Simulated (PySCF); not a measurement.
Match the calculated data to a structure.

All candidates are C7H10.

| technique | computed result |
| --- | --- |
| Triplet | lowest triplet excitation (Tamm–Dancoff): 4.18 eV [TDA CAM-B3LYP/def2-SVPD] |
| Rotational structure | rotational constants A, B, C: 3.996, 3.498, 3.081 GHz [GFN2-xTB] |
| Polarisability | 72.9 au [CAM-B3LYP/def2-SVPD] |
| Dipole | 0.31 D [CAM-B3LYP/def2-SVPD] |
| 1H NMR | chemical shifts (computed TMS as zero) by class: 6.38 (2 H), 2.75 (2 H), 1.75 (2 H), 1.42 (1 H), 1.06 (2 H), 1.02 (1 H) ppm [GIAO PBE0/pcSseg-1] |
| 13C NMR | chemical shifts (computed TMS as zero) by class: 144.4 (2 C), 52.7 (1 C), 45.0 (2 C), 27.2 (2 C) ppm [GIAO PBE0/pcSseg-1] |
| UV, first state | lowest singlet excitation: 6.66 eV (186 nm, f = 0.126) [TDDFT CAM-B3LYP/def2-SVPD] |

The electronic properties come from PySCF, for the isolated species, density fitting. Levels stand in brackets. Isolated species at its GFN2-xTB geometry, gas phase. Each NMR value is the plain mean over a class of atoms that symmetry, rotation or inversion makes alike.

Task: Which candidate is it?
A. `C=CCC(=C)C=C`
B. `C=CC(=C)/C=C/C`
C. `C=CC(C=C)C=C`
D. `C1=C[C@H]2CC[C@@H]1C2`

Result: D. It is `C1=C[C@H]2CC[C@@H]1C2`. Numbering: `[CH:1]1=[CH:2][C@H:3]2[CH2:4][CH2:5][C@@H:6]1[CH2:7]2`. Its formula, C7H10, gives 3 degrees of unsaturation: 2 rings and 1 π bond in the structure found. 7 carbons fall into 4 classes; from least to most shielded: alkene CH carbon [C1/C2] (144.4 ppm, 2 C), ring CH2 carbon [C7] (52.7 ppm), sp3 carbon at a ring junction [C3/C6] (45.0 ppm, 2 C), ring CH2 carbon [C4/C5] (27.2 ppm, 2 C). Hydrogen classes from least to most shielded: 2 H on 2 alkene CH carbons, C1/C2 (6.38 ppm), 2 H on 2 like atoms (sp3 carbon at a ring junction), C3/C6 (2.75 ppm), 2 H on 2 ring CH2 carbons, C4/C5 (1.75 ppm), 1 H on a ring CH2 carbon, C7 (1.42 ppm), 2 H on 2 ring CH2 carbons, C4/C5 (1.06 ppm), 1 H on a ring CH2 carbon, C7 (1.02 ppm). The optimised geometry has point group Cs and is an asymmetric top.

The others, at the same levels:
- `C=CC(C=C)C=C` fails: it has 3 carbon classes against 4; its computed 13C shifts are 148.8 (3 C), 121.9 (3 C), 60.4 (1 C) ppm, 1H shifts are 5.99 (3 H), 5.43 (3 H), 5.40 (3 H), 3.35 (1 H) ppm and lowest singlet excitation is 6.83 eV (182 nm, f = 0.114) (against 6.66 eV).
- `C=CC(=C)/C=C/C` fails: it has 7 carbon classes against 4; its computed 13C shifts are 152.7 (1 C), 145.4 (1 C), 140.0 (1 C), 137.5 (1 C), 126.2 (1 C), 119.9 (1 C), 22.6 (1 C) ppm, 1H shifts are 6.72 (1 H), 6.44 (1 H), 6.40 (1 H), 5.80 (1 H), 5.61 (1 H), 5.21 (1 H), 5.16 (1 H), 1.97 (3 H) ppm and smallest rotational constant is 1.297 GHz (against 3.081 GHz).
- `C=CCC(=C)C=C` fails: it has 7 carbon classes against 4; its computed 13C shifts are 153.2 (1 C), 150.4 (1 C), 145.6 (1 C), 124.7 (1 C), 124.4 (1 C), 122.5 (1 C), 44.3 (1 C) ppm, 1H shifts are 6.54 (1 H), 5.98 (1 H), 5.74 (1 H), 5.50 (1 H), 5.50 (1 H), 5.38 (1 H), 5.36 (1 H), 5.25 (1 H), 3.20 (2 H) ppm and rotational constant A is 3.688 GHz (against 3.996 GHz).

Each candidate is one conformer, not necessarily the lowest. Dipoles, sizes and rotational constants follow the conformer. The torsions of the flexible species, by atom-mapped SMILES:
- `[CH2:1]=[CH:2][CH:3]([CH:4]=[CH2:5])[CH:6]=[CH2:7]`: C1–C2–C3–C4 117°, C2–C3–C4–C5 131°, C2–C3–C6–C7 123°
- `[CH2:1]=[CH:2][C:3](=[CH2:4])/[CH:5]=[CH:6]/[CH3:7]`: C1–C2–C3–C4 -148°, C2–C3–C5–C6 27°
- `[CH2:1]=[CH:2][CH2:3][C:4](=[CH2:5])[CH:6]=[CH2:7]`: C1–C2–C3–C4 -135°, C2–C3–C4–C5 -108°, C3–C4–C6–C7 0°

The conformers of `C1=C[C@H]2CC[C@@H]1C2` aren't listed.

Time and hardware: 7 timed runs behind this (inputs of 17 atoms) took 18 to 63 s of wall time each (median 32 s), on one thread (processor not recorded). Of these: PBE0/pcSseg-1 NMR shielding (4 runs), 18 to 32 s each; TDDFT CAM-B3LYP/def2-SVPD (2 runs), 39 to 60 s each. This isn't a like-for-like benchmark.
